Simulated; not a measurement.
**Two structures, one formula**

Two relaxed structures of C2H5BO, closed shell (PBE0-D4/def2-TZVP; forces vanish, vibrations not checked).

A:

C1  (0.051, 1.510, -0.442)
B2  (0.014, 0.006, -0.190)
C3  (-0.021, -1.377, -0.014)
O4  (-0.097, -2.225, 1.069)
H5  (0.984, 1.868, -0.884)
H6  (-0.798, 1.885, -1.018)
H7  (-0.021, 1.976, 0.552)
H8  (0.022, -1.939, -0.948)
H9  (-0.134, -1.705, 1.874)
(Å)

B:

C1  (-0.316, 1.397, -0.188)
B2  (-0.052, 0.051, -0.035)
C3  (0.266, -1.428, 0.175)
O4  (-0.534, -2.145, 1.102)
H5  (1.333, -1.482, 0.454)
H6  (-1.086, 1.771, -0.856)
H7  (0.234, 2.161, 0.353)
H8  (0.208, -1.945, -0.792)
H9  (-0.939, -1.516, 1.703)
(Å)

Basis: def2-TZVPP; cores frozen in the correlated methods. B3LYP uses VWN-RPA correlation.

Q: Which structure is lower at CCSD(T), and by how much? (To be estimated.)

A: Computed: B, by 0.212 eV (electronic energy, against the other). By their contacts, A is C₂H₅BO ([CH3][B][CH][OH]) and B is C₂H₅BO ([CH2][B][CH2][OH]).

All methods give the same order:

| method | E(B) − E(A) (eV) |
| --- | --- |
| PBE-D4 | -0.164 |
| r2SCAN-D4 | -0.184 |
| PBE0-D4 | -0.172 |
| B3LYP-D4 | -0.196 |
| wB97M-V | -0.208 |
| HF | -0.226 |
| MP2 | -0.212 |
| CCSD | -0.213 |
| CCSD(T) | -0.212 |

The T1 diagnostic stays at or below 0.013.

Labels in which every atom is bracketed show which atoms are joined, not bond orders.

For scale, one of the runs: CCSD(T)/def2-TZVPP, 194 basis functions, launched by `dft run in.yaml --threads 2 --pin off --events-out ev --progress --plain --max-ram 4352MiB`. Time: 28 s of wall clock on 2 CPU threads of an Intel Xeon 6975P-C; the host was shared. Peak host memory: 2.5 GiB.
